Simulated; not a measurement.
Correlation energies from several functionals, in hartree. Species: Li [He] 2s1; Cn [Rn] 5f14 6d10 7s2; Mg [Ne] 3s2. Calculated with a radial shooting solver on a logarithmic mesh with Libxc functionals: non-relativistic Kohn-Sham, exchange-only B88, spin-polarised, spherical densities, point nucleus. Every spin shell is full or empty, so the densities are truly spherical. Functionals are evaluated on that one density, not self-consistently.

| functional | Li | Cn | Mg |
|---|---|---|---|
| PW92 | -0.15059 | -12.202 | -0.88675 |
| PZ | -0.14996 | -12.220 | -0.88416 |
| Chachiyo | -0.14743 | -12.082 | -0.86963 |
| PBEsol | -0.064183 | -8.2393 | -0.48224 |
| LYP | -0.053684 | -6.2560 | -0.46019 |
| SCAN | -0.045870 | -7.4734 | -0.41015 |
| B95 | -0.053922 | -9.2830 | -0.46808 |
| Tao-Mo | -0.034404 | -7.2887 | -0.36761 |

Cost: 3 timed runs behind this took 0.08 to 0.4 s of wall time each, on one thread (processor not recorded).
